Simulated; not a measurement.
`F[SiH2][CH2][SnH2][F]` → C• + 2 F• + 6 H• + Si• + Sn•  (atomization)

Program: an electronic-structure code. Geometries: PBE0-D4/def2-TZVP. ΔE: electronic, gas phase. CCSD(T)/CBS adds triple-zeta CCSD(T) − MP2 to the extrapolated MP2 energy (def2 sets, frozen cores). This one scheme is used for every species, atoms too. Functionals use def2-TZVPP. B3LYP here is the variant with VWN-RPA as its local correlation; programs differ in this. No spin–orbit coupling; open shells (•) take unrestricted orbitals. Spin–orbit coupling would lower the free atoms: a little for C, F, Si; strongly for Sn. Elements past krypton have def2 core potentials. For Sn outer-core shells are correlated without core-valence functions, so the limit isn't a true one: a few kJ/mol of doubt a bond, and 10 to 20 or more in all where bonds break to atoms. Each species was taken in one conformer, which may not be the lowest.

```csv
level,ΔE (eV)
PBE0-D4,37.39
B3LYP-D4,37.63
ωB97M-V,37.89
r2SCAN,37.79
B3LYP,37.23
SCS-MP2/def2-TZVPP,37.35
CCSD/def2-TZVPP,36.61
MP2/CBS(def2),38.57
```

Q: What does CCSD(T)/CBS give? (An estimate is asked.)

A: Computed: +38.21 eV. The listed levels differ from it by -0.82, -0.58, -0.32, -0.42, -0.98, -0.86, -1.60, 0.36 eV.

Largest T1 diagnostic among the species: 0.013.

In def2-TZVPP, CCSD(T) changes the Hartree–Fock value by +9.12 eV (the triples alone add +0.50 eV) and MP2 changes it by +9.48 eV; breaking electron pairs costs correlation energy, which Hartree–Fock lacks. From PBE to PBE0 (25 % exact exchange), in def2-TZVPP and without D4, ΔE moves by −0.51 eV: exact exchange takes away binding that semilocal exchange gives to molecules.

For atomizations the MP2-based limit and the directly extrapolated one differ by several kJ/mol either way, and by 10 to 25 for some Ge, Se and Sn compounds, so smaller differences from it don't rank the levels.

Wall times of runs on species here (11 atoms): CCSD(T)/def2-TZVPP single point, 4.4 s on one NVIDIA H100 GPU, with 2 threads; PBE0-D4/def2-TZVPP single point, 6 s on 2 threads; B3LYP-D4/def2-TZVPP single point, 9.5 s on 2 threads; wB97M-V/def2-TZVPP single point, 21 s on 2 threads; PBE0-D4/def2-TZVP relaxation, 38 s on one NVIDIA H100 GPU, with 2 threads. The processor was AMD EPYC 7R13. The hosts and some GPUs were shared, so the times are rough. The program was a development build.
